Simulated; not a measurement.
Species: At LVI. Configuration: [Ar] 3d10 4s2. All-electron calculation, Dirac Kohn-Sham, relativistic LDA (MacDonald-Vosko exchange, VWN5 correlation), spin-unpolarised, spherical densities, finite nucleus; Fermi nuclear charge, rms radius 5.5391 fm. Program: a radial shooting solver on a logarithmic mesh with Libxc functionals.

Spin-orbit splittings of the eigenvalues, e(l+1/2) - e(l-1/2), with zeta = 2 splitting/(2l+1) and mean radii in bohr:

[
 {"shell": "2p", "occ.": "6", "splitting (eV)": "2575", "zeta (eV)": "1717", "<r> j=l-1/2": "0.05206", "<r> j=l+1/2": "0.06125"},
 {"shell": "3p", "occ.": "6", "splitting (eV)": "608.2", "zeta (eV)": "405.5", "<r> j=l-1/2": "0.1531", "<r> j=l+1/2": "0.1687"},
 {"shell": "3d", "occ.": "10", "splitting (eV)": "131.1", "zeta (eV)": "52.42", "<r> j=l-1/2": "0.1455", "<r> j=l+1/2": "0.1502"},
 {"shell": "4p", "occ.": "0", "splitting (eV)": "212.5", "zeta (eV)": "141.7", "<r> j=l-1/2": "0.3151", "<r> j=l+1/2": "0.3367"}
]

Timing: the run behind this took 0.06 s of wall time on one thread (processor not recorded).
